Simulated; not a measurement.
Polarisability of neutral thorium, [Rn] 6d2 7s2, at imaginary frequency. All-electron calculation, scalar-relativistic Kohn-Sham, LB94 model potential, spin-polarised, spherical densities, finite nucleus; open shells are filled with parallel spins first (spin-orbit coupling, left out, can overturn this in heavy ions); Fermi nuclear charge, rms radius 5.7848 fm. Program: a radial shooting solver on a logarithmic mesh with Libxc functionals. Response by self-consistent Sternheimer equations with the Hartree and adiabatic LDA kernel, the relativistic mass of each level held fixed and spin-orbit coupling left out.

w (hartree)  alpha1(iw) (bohr^3)
0.00266                    119.6
0.0143                     118.7
0.0360                     113.9
0.0697                     101.4
0.118                      80.72
0.186                      57.65
0.280                      38.34
0.413                      24.65
0.605                      15.57
0.892                      9.576
1.35                       5.565
2.12                       2.962
3.59                       1.386
6.94                      0.5058
17.5                      0.1134

Static values: alpha1 = 119.6 bohr^3 (17.73 angstrom^3; uncoupled 217.1). C6 = 2023, triple-dipole C9 = 169100 atomic units. One-pole (London) frequency 4 C6 / (3 alpha1^2) = 0.188 hartree, against 0.244 for minus the highest occupied eigenvalue. Recommended static value: 217 bohr^3 (Schwerdtfeger and Nagle, 2023 table).

Cost: the calculation behind this needed 5.9 s of wall time on one thread (processor not recorded).
